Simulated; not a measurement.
Reactions of `C[NH][Al]([Cl])[Cl]`.

Isolated molecules relaxed with PBE0-D4/def2-TZVP; ΔE leaves out vibrations. CBS: MP2 limit from def2 TZ/QZ plus the TZ coupled-cluster correction, frozen cores. This one scheme is used for every species. DFT in def2-TZVPP. Elements past krypton have def2 core potentials. For Br, In outer-core shells are correlated without core-valence functions, which leaves a few kJ/mol of doubt a bond. Scalar relativity is left out up to krypton. One conformer a species, not always the lowest.

| reaction | B97M-V (kcal/mol) | B2PLYP (kcal/mol) | CCSD(T)/CBS(def2) (kcal/mol) |
| --- | --- | --- | --- |
| `C[NH][Al]([Cl])[Cl]` + `OB(F)O[SiH3]` → `COB(F)O[SiH3]` + `[NH2][Al]([Cl])[Cl]` | 2.0 | 2.3 | 2.8 |
| `C[NH][Al]([Cl])[Cl]` + `NBS` → `[NH2][Al]([Cl])[Cl]` + `CNBS` | -2.3 | -2.4 | -2.5 |
| `C[NH][Al]([Cl])[Cl]` + `C[N](C)[InH][Br]` → `C[N](C)[In]([CH3])[Br]` + `[NH2][Al]([Cl])[Cl]` | -14.6 | -17.1 | -18.2 |
| `C[NH][Al]([Cl])[Cl]` + H₂O → `[OH][Al]([Cl])[Cl]` + CH₃NH₂ | -10.0 | -10.1 | -8.5 |
| `C[NH][Al]([Cl])[Cl]` + CH₃OH → `C[O][Al]([Cl])[Cl]` + CH₃NH₂ | -9.3 | -9.4 | -8.6 |

Largest T1 diagnostic: 0.014, for `C[N](C)[InH][Br]`.

Wall-clock times of runs on species here: PBE0-D4/def2-TZVP vibrational analysis (12 runs), 0.8 s to 4.2 min each. They ran on 2 to 4 threads of various AMD EPYC and Arm Neoverse processors (where recorded), plus one NVIDIA H100 GPU for one of the runs. Some shared hosts and GPUs; development build.
